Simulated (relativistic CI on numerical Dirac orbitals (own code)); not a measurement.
Energy levels of Rn¹⁶⁺

Computed by Dirac-Coulomb-Breit CI, orbitals from a KLI potential per configuration, QED by a radiative potential, unscaled Slater integrals (own radial code, finite nucleus).

Configuration list (outside the closed core [Kr] 4d10 4f14): 5s²5p⁶5d², 5s²5p⁶5d5f, 5s²5p⁵5d³, 5s²5p⁶5d6s, 5s²5p⁶5f², 5s²5p⁶5d5g, 5s²5p⁶5d6p, 5s5p⁶5d³, 5s²5p⁶6s², 5s²5p⁵5d²5f, 5s²5p⁶5f6s, 5s²5p⁶6s6p, 5s²5p⁶5d6d, 5s²5p⁶5f6p, 5s²5p⁶5g². Double excitations out of closed p, d and f shells are left out; levels of such configurations are missing from the list, as are those of other unlisted configurations, and high levels can miss mixing partners. These lack a partner that the ground configuration has and come out too high: 5s²5p⁵5d²5f.

The lowest level is 5s²5p⁶5d² ³F2, with 79 % of that term; Hund's rules for 5s²5p⁶5d² give ³F with J = 2, in agreement.

| No. | Configuration | Term | J | E (eV) | % | Landé g | jj configuration (%) |
| --- | --- | --- | --- | --- | --- | --- | --- |
| 1 | 5s²5p⁶5d² | ³F | 2 | 0.0000 | 79 | 0.744 | 5d3/2^2 (97) |
| 2 | 5s²5p⁶5d² | ³P | 0 | 3.9269 | 80 |  | 5d3/2^2 (94) |
| 3 | 5s²5p⁶5d² | ³F | 3 | 5.4709 | 99 | 1.082 | 5d3/2 5d5/2 (99) |
| 4 | 5s²5p⁶5d² | ³P | 2 | 7.4284 | 48 | 1.189 | 5d3/2 5d5/2 (97) |
| 5 | 5s²5p⁶5d² | ¹G | 4 | 7.8280 | 51 | 1.119 | 5d3/2 5d5/2 (90) |
| 6 | 5s²5p⁶5d² | ³P | 1 | 8.0116 | 99 | 1.500 | 5d3/2 5d5/2 (99) |
| 7 | 5s²5p⁶5d² | ³F | 4 | 12.7056 | 51 | 1.129 | 5d5/2^2 (90) |
| 8 | 5s²5p⁶5d² | ³P | 2 | 13.8864 | 49 | 1.231 | 5d5/2^2 (99) |
| 9 | 5s²5p⁶5d² | ¹S | 0 | 19.2268 | 81 |  | 5d5/2^2 (94) |
| 10 | 5s²5p⁵5d³ | ⁵F° | 2 | 78.9144 | 29 | 1.138 | 5p3/2^3 5d3/2^3 (85) |
| 11 | 5s²5p⁵5d³ | ⁵D° | 1 | 79.3867 | 42 | 0.994 | 5p3/2^3 5d3/2^3 (79) |
| 12 | 5s²5p⁵5d³ | ⁵D° | 0 | 80.3482 | 77 |  | 5p3/2^3 5d3/2^3 (76) |
| 13 | 5s²5p⁵5d³ | ⁵F° | 3 | 81.3491 | 32 | 1.127 | 5p3/2^3 5d3/2^3 (60) |
| 14 | 5s²5p⁶5d6s | ³D | 1 | 81.4745 | 100 | 0.497 | 5d3/2 6s (100) |
| 15 | 5s²5p⁶5d6s | ³D | 2 | 81.8950 | 69 | 1.114 | 5d3/2 6s (99) |
| 16 | 5s²5p⁵5d³ | ⁵D° | 3 | 83.1163 | 34 | 1.284 | 5p3/2^3 5d3/2^2 5d5/2 (61) |
| 17 | 5s²5p⁵5d³ | ⁵S° | 2 | 83.5646 | 42 | 1.720 | 5p3/2^3 5d3/2^2 5d5/2 (84) |
| 18 | 5s²5p⁵5d³ | ⁵F° | 4 | 83.8291 | 40 | 1.259 | 5p3/2^3 5d3/2^2 5d5/2 (82) |
| 19 | 5s²5p⁵5d³ | ³F° | 2 | 84.7455 | 43 | 1.031 | 5p3/2^3 5d3/2^2 5d5/2 (90) |
| 20 | 5s²5p⁵5d³ | ³D° | 1 | 85.2835 | 38 | 0.885 | 5p3/2^3 5d3/2^2 5d5/2 (89) |
| 21 | 5s²5p⁵5d³ | ⁵G° | 5 | 85.5852 | 34 | 1.230 | 5p3/2^3 5d3/2^2 5d5/2 (77) |
| 22 | 5s²5p⁵5d³ | ³G° | 3 | 85.8528 | 43 | 0.992 | 5p3/2^3 5d3/2^2 5d5/2 (89) |
| 23 | 5s²5p⁵5d³ | ³F° | 4 | 85.9266 | 33 | 1.214 | 5p3/2^3 5d3/2^2 5d5/2 (86) |
| 24 | 5s²5p⁵5d³ | ³H° | 6 | 86.6893 | 44 | 1.177 | 5p3/2^3 5d3/2^2 5d5/2 (88) |
| 25 | 5s²5p⁵5d³ | ³P° | 0 | 86.8225 | 54 |  | 5p3/2^3 5d3/2^2 5d5/2 (72) |
| 26 | 5s²5p⁵5d³ | ³G° | 4 | 87.6229 | 29 | 1.135 | 5p3/2^3 5d3/2^2 5d5/2 (79) |
| 27 | 5s²5p⁶5d6s | ³D | 3 | 87.6388 | 100 | 1.333 | 5d5/2 6s (100) |
| 28 | 5s²5p⁵5d³ | ³G° | 3 | 88.0829 | 23 | 1.191 | 5p3/2^3 5d3/2^2 5d5/2 (85) |
| 29 | 5s²5p⁵5d³ | ³S° | 1 | 88.2079 | 34 | 1.601 | 5p3/2^3 5d3/2^2 5d5/2 (87) |
| 30 | 5s²5p⁵5d³ | ³D° | 2 | 88.2564 | 28 | 1.214 | 5p3/2^3 5d3/2^2 5d5/2 (83) |
| 31 | 5s²5p⁶5d6s | ¹D | 2 | 88.5176 | 69 | 1.050 | 5d5/2 6s (99) |
| 32 | 5s²5p⁵5d³ | ³G° | 4 | 89.6888 | 39 | 1.133 | 5p3/2^3 5d3/2 5d5/2^2 (58) |
| 33 | 5s²5p⁵5d³ | ³G° | 5 | 89.8698 | 38 | 1.143 | 5p3/2^3 5d3/2^2 5d5/2 (78) |
| 34 | 5s²5p⁵5d³ | ³D° | 2 | 89.9708 | 30 | 1.283 | 5p3/2^3 5d3/2 5d5/2^2 (85) |
| 35 | 5s²5p⁵5d³ | ⁵D° | 4 | 90.3984 | 30 | 1.256 | 5p3/2^3 5d3/2^2 5d5/2 (50) |
| 36 | 5s²5p⁵5d³ | ³G° | 3 | 90.6200 | 55 | 0.817 | 5p3/2^3 5d3/2^2 5d5/2 (54) |
| 37 | 5s²5p⁵5d³ | ⁵F° | 5 | 90.7078 | 32 | 1.195 | 5p3/2^3 5d3/2 5d5/2^2 (69) |
| 38 | 5s²5p⁵5d³ | ³D° | 2 | 91.4459 | 36 | 1.212 | 5p3/2^3 5d3/2 5d5/2^2 (51) |
| 39 | 5s²5p⁵5d³ | ⁵G° | 6 | 91.5850 | 50 | 1.178 | 5p3/2^3 5d3/2 5d5/2^2 (79) |
| 40 | 5s²5p⁵5d³ | ³D° | 3 | 92.0580 | 27 | 1.183 | 5p3/2^3 5d3/2 5d5/2^2 (86) |
| 41 | 5s²5p⁵5d³ | ³F° | 2 | 92.2548 | 24 | 1.178 | 5p3/2^3 5d3/2^2 5d5/2 (51) |
| 42 | 5s²5p⁵5d³ | ³D° | 3 | 92.5669 | 44 | 1.268 | 5p3/2^3 5d3/2 5d5/2^2 (72) |
| 43 | 5s²5p⁵5d³ | ³P° | 1 | 92.6056 | 67 | 1.481 | 5p3/2^3 5d3/2 5d5/2^2 (82) |
| 44 | 5s²5p⁵5d³ | ³H° | 5 | 92.9080 | 39 | 1.110 | 5p3/2^3 5d3/2 5d5/2^2 (86) |
| 45 | 5s²5p⁵5d³ | ³G° | 4 | 93.1730 | 36 | 1.106 | 5p3/2^3 5d3/2 5d5/2^2 (78) |
| 46 | 5s²5p⁵5d³ | ³I° | 7 | 93.3189 | 100 | 1.142 | 5p3/2^3 5d3/2 5d5/2^2 (100) |
| 47 | 5s²5p⁵5d³ | ³F° | 2 | 93.3247 | 19 | 0.961 | 5p3/2^3 5d3/2^2 5d5/2 (49) |
| 48 | 5s²5p⁵5d³ | ³F° | 4 | 93.4787 | 53 | 1.157 | 5p3/2^3 5d3/2 5d5/2^2 (75) |
| 49 | 5s²5p⁵5d³ | ³D° | 3 | 93.7563 | 39 | 1.396 | 5p3/2^3 5d3/2 5d5/2^2 (46) |
| 50 | 5s²5p⁵5d³ | ³G° | 5 | 94.7502 | 58 | 1.142 | 5p3/2^3 5d3/2 5d5/2^2 (76) |
| 51 | 5s²5p⁵5d³ | ³D° | 1 | 94.7955 | 35 | 0.717 | 5p3/2^3 5d3/2^2 5d5/2 (54) |
| 52 | 5s²5p⁵5d³ | ³F° | 3 | 95.0038 | 49 | 1.145 | 5p3/2^3 5d3/2 5d5/2^2 (78) |
| 53 | 5s²5p⁵5d³ | ³D° | 1 | 95.3161 | 44 | 0.817 | 5p3/2^3 5d3/2 5d5/2^2 (84) |
| 54 | 5s²5p⁵5d³ | ³P° | 0 | 95.3557 | 78 |  | 5p3/2^3 5d3/2 5d5/2^2 (75) |
| 55 | 5s²5p⁵5d³ | ³H° | 6 | 95.9438 | 68 | 1.116 | 5p3/2^3 5d3/2 5d5/2^2 (98) |
| 56 | 5s²5p⁵5d³ | ¹G° | 4 | 95.9592 | 37 | 1.112 | 5p3/2^3 5d3/2 5d5/2^2 (76) |
| 57 | 5s²5p⁵5d³ | ¹D° | 2 | 96.5230 | 44 | 1.018 | 5p3/2^3 5d3/2 5d5/2^2 (89) |
| 58 | 5s²5p⁵5d³ | ³D° | 1 | 97.2070 | 50 | 0.959 | 5p3/2^3 5d3/2^2 5d5/2 (50) |
| 59 | 5s²5p⁵5d³ | ³F° | 4 | 97.3033 | 31 | 1.114 | 5p3/2^3 5d3/2 5d5/2^2 (52) |
| 60 | 5s²5p⁵5d³ | ³H° | 6 | 97.9184 | 54 | 1.157 | 5p3/2^3 5d5/2^3 (87) |
| 61 | 5s²5p⁵5d³ | ³F° | 3 | 97.9312 | 25 | 1.126 | 5p3/2^3 5d3/2 5d5/2^2 (39) |
| 62 | 5s²5p⁵5d³ | ¹D° | 2 | 98.8110 | 22 | 1.167 | 5p3/2^3 5d3/2 5d5/2^2 (59) |
| 63 | 5s²5p⁵5d³ | ³D° | 3 | 99.0406 | 30 | 1.176 | 5p3/2^3 5d5/2^3 (42) |
| 64 | 5s²5p⁵5d³ | ³F° | 4 | 99.0430 | 30 | 1.029 | 5d3/2 5f5/2 (45) |
| 65 | 5s²5p⁵5d³ | ³G° | 5 | 99.1577 | 42 | 1.154 | 5p3/2^3 5d5/2^3 (63) |
| 66 | 5s²5p⁵5d³ | ³P° | 0 | 99.5412 | 69 |  | 5p3/2^3 5d5/2^3 (80) |
| 67 | 5s²5p⁵5d³ | ³D° | 2 | 99.5854 | 28 | 1.184 | 5p3/2^3 5d3/2 5d5/2^2 (44) |
| 68 | 5s²5p⁵5d³ | ³P° | 1 | 99.7067 | 56 | 1.267 | 5p3/2^3 5d3/2 5d5/2^2 (76) |
| 69 | 5s²5p⁵5d³ | ³F° | 3 | 99.8206 | 23 | 1.068 | 5p3/2^3 5d3/2 5d5/2^2 (47) |
| 70 | 5s²5p⁵5d³ | ³G° | 5 | 99.9602 | 41 | 1.070 | 5p3/2^3 5d3/2 5d5/2^2 (73) |

Energies count from the lowest computed level; ° marks odd parity. Filled j subshells are mostly left out of the jj labels.

The mean weight of the leading LS term, summed over parents, in these 70 levels is 48 %, and that of the leading jj configuration (from the same eigenvectors) 76 %, so jj coupling describes them better and the LS labels are nominal.

At this charge energies of transitions that change n are usually good to better than 1 %, and those within a shell (Δn = 0) to a few per cent. Terms inside the open d or f shell come out 10 to 20 % too wide with unscaled integrals.

LS names give the leading component of a level, which can be under half, so a name can repeat, a term be missing and a line seem to break the LS rules.

Cost: the run behind this needed 1.7 s on one thread of Intel Xeon 6975P-C (Granite Rapids). The host was shared with other jobs.
